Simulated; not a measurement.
Question: Charge is removed step by step from the 3d level of Tc2+, starting from [Kr] 4d5. All-electron calculation, scalar-relativistic Kohn-Sham, PBE, spin-unpolarised, spherical densities, finite nucleus; Fermi nuclear charge, rms radius 4.4112 fm. Program: a radial shooting solver on a logarithmic mesh with Libxc functionals. At the starting occupation the eigenvalue is -266.08 eV. Estimate the energy to remove one whole electron from this level, the eigenvalue at the end, and how far E(n) bends from a straight line.

Answer: Delta-SCF 283.91 eV; final eigenvalue -302.53 eV; the deviation from the straight line is -4.557 eV at 0.5 electron removed, the largest on the grid computed. Slater's transition state (half an electron removed) gives 283.94 eV. Integrating minus the eigenvalue over the occupation (Janak's theorem) gives 284.06 eV. In this scalar-relativistic scheme the density is built from large components alone, so the theorem holds only approximately. The mean slope of the eigenvalue, de/dn, is 36.5 eV per electron.

Time and hardware: 9 timed runs behind this took 0.1 s of wall time each, on one thread (processor not recorded).
